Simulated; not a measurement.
Correlation energies from several functionals, in hartree. Species: Al2+ [Ne] 3s1; Rb4+ [Ar] 3d10 4s2 4p3; K4+ [Ne] 3s2 3p3; Ag+ [Kr] 4d10. Calculated with a radial shooting solver on a logarithmic mesh with Libxc functionals: non-relativistic Kohn-Sham, exchange-only PBE, spin-polarised, spherical densities, point nucleus. Every spin shell is full or empty, so the densities are truly spherical. Functionals are evaluated on that one density, not self-consistently.

functional,Al2+,Rb4+,K4+,Ag+
PW92,-0.87668,-3.1297,-1.2613,-4.4087
PZ,-0.87354,-3.1238,-1.2544,-4.4064
Wigner,-0.54261,-1.7026,-0.71588,-2.4680
PBE,-0.39164,-1.6454,-0.57245,-2.4536
LYP,-0.44298,-1.6384,-0.63283,-2.3435
OP (B88),-0.43125,-1.5776,-0.60514,-2.2797
TPSS,-0.39313,-1.6488,-0.57893,-2.4554
SCAN,-0.38977,-1.6500,-0.57388,-2.4482
r2SCAN,-0.39312,-1.6640,-0.57967,-2.4614
Tao-Mo,-0.35388,-1.5748,-0.52688,-2.3685

Timing: 4 timed runs behind this took 0.12 to 0.22 s of wall time each, on one thread (processor not recorded).
